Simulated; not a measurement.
C2H6B2 can be A, `B/C=C/B`, or B, `BBC=C`.

Program: an electronic-structure code. Geometries: PBE0-D4/def2-TZVP. ΔE: electronic, gas phase. CCSD(T)/CBS adds triple-zeta CCSD(T) − MP2 to the extrapolated MP2 energy (def2 sets, frozen cores). Functionals use def2-TZVPP. B3LYP here is the variant with VWN-RPA as its local correlation; programs differ in this. One conformer a species, not always the lowest.

Q: Which isomer does CCSD(T)/CBS put lower? Give the gap. (Estimate.)

A: Computed: A, by 5.0 kcal/mol.

Q: Give E(B) − E(A) in kcal/mol with HF/def2-TZVPP, PBE-D4, CCSD/def2-TZVPP, r2SCAN-D4, ωB97M-V, BLYP-D4, B3LYP-D4. (Estimate.)

A: Computed: HF/def2-TZVPP 6.5, PBE-D4 2.5, CCSD/def2-TZVPP 5.0, r2SCAN-D4 3.2, ωB97M-V 4.5, BLYP-D4 3.9, B3LYP-D4 4.4. None reverses the order clearly.

Q: Does the order hold for the free energy at 298.15 K (harmonic terms from PBE0-D4)? (Best estimate.)

A: The calculation gave: Yes: G(B) − G(A) = +5.3 kcal/mol, for one conformer each.

Largest T1 diagnostic: 0.012.

From BLYP to BHLYP (50 % exact exchange), in def2-TZVPP and without D4, E(B) − E(A) moves by +1.6 kcal/mol. Leaving LDA and LC-ωPBE aside and taking each functional with its dispersion term where it has one, the values, not all of them listed here, spread over 3.0 kcal/mol, from B97M-V to BHLYP-D4.

Wall times of runs on species here (10 atoms): BLYP-D4/def2-TZVPP single point (2 runs), 2.1 to 2.4 s each; BHLYP-D4/def2-TZVPP single point (2 runs), 2.6 to 2.7 s each; B97M-V/def2-TZVPP single point (2 runs), 9 to 9.5 s each; PBE0-D4/def2-TZVP vibrational analysis (2 runs), 1.9 to 2 min each. They ran on 2 threads of Arm Neoverse V1. The hosts were shared, and the program was a development build.
